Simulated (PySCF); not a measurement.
**Exercise with solution: chemical shift, span and skew from a shielding tensor**

B(F)3(OMe2) (C2H6BF3O), SMILES COC.FB(F)F (of its parts, which are bonded in the computed structure), neutral, multiplicity 1. Atoms are numbered in the order given.

```xyz
13

B     -0.8664     0.0263     0.0000
F     -0.8314     1.3931     0.0000
F     -1.2845    -0.5542     1.1586
F     -1.2845    -0.5542    -1.1586
C      1.5185    -0.0077     1.2054
O      0.8309    -0.3821     0.0000
C      1.5185    -0.0077    -1.2054
H      1.6402     1.0947     1.2558
H      0.8872    -0.3578     2.0394
H      2.5062    -0.5091     1.2285
H      2.5062    -0.5091    -1.2285
H      1.6402     1.0947    -1.2558
H      0.8872    -0.3578    -2.0394
```
Charge 0, spin multiplicity 1.

Geometry: PBE-D3(BJ)/def2-SVP. The isomer is the one that the SMILES or the coordinates give; other isomers of the formula were not compared.

GIAO shieldings from PBE/pcSseg-1 (PySCF), non-relativistic, no solvent. The symmetric part of the tensor of C5 has the principal values 82.5, 84.7, 177.8 ppm. The same nucleus in TMS has σ = 182.0 ppm at this level (PySCF, at its B3LYP-D3(BJ)/def2-TZVP geometry).

Problem. Work out the isotropic shielding, the ¹³C shift against TMS, the span and the skew.

Solution. 
σ(iso) = (σ11 + σ22 + σ33)/3 = 115.0 ppm. δ = σ(ref) − σ(iso) = 182.0 − (115.0) = 67.0 ppm.
Span Ω = σ33 − σ11 = 95.3 ppm. Skew κ = 3(σ(iso) − σ22)/Ω = 0.95. Tumbling in solution averages the tensor to δ; in a static solid the shielding alone would spread this spin-1/2 line over Ω.
